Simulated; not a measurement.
Coulomb parameter of the 5f shell of the einsteinium ion Es+ in the model configuration [Rn] 5f9.5 6d1.5 7s1, as a second difference U = [E(n + 0.5) + E(n - 0.5) - 2 E(n)] / (0.5)^2 with all orbitals relaxed. "Bare": the charge of the atom changes with n. "Screened": the 6d shell takes up the change at fixed total charge, which measures U(5f,5f) + U(6d,6d) - 2 U(5f,6d). All-electron calculation, Dirac Kohn-Sham, PBE, spin-unpolarised, spherical densities, finite nucleus; open shells are shared between the two j in proportion to 2j + 1; Fermi nuclear charge, rms radius 5.85 fm (estimated from 0.836 A^(1/3) + 0.57 fm). Program: a radial shooting solver on a logarithmic mesh with Libxc functionals.

case	configuration	E - E(n) (eV)
start	[Rn] 5f9.5 6d1.5 7s1	0.000
bare +0.5	[Rn] 5f10 6d1.5 7s1	-7.253
bare -0.5	[Rn] 5f9 6d1.5 7s1	10.499
screened +0.5	[Rn] 5f10 6d1 7s1	-4.271
screened -0.5	[Rn] 5f9 6d2 7s1	5.076

U(bare) = 12.985 eV, U(screened by 6d) = 3.220 eV, against the Slater integral F0(5f,5f) = 22.443 eV with frozen orbitals.

Cost: 5 timed runs behind this took 0.24 to 0.25 s of wall time each (median 0.24 s), on one thread (processor not recorded).
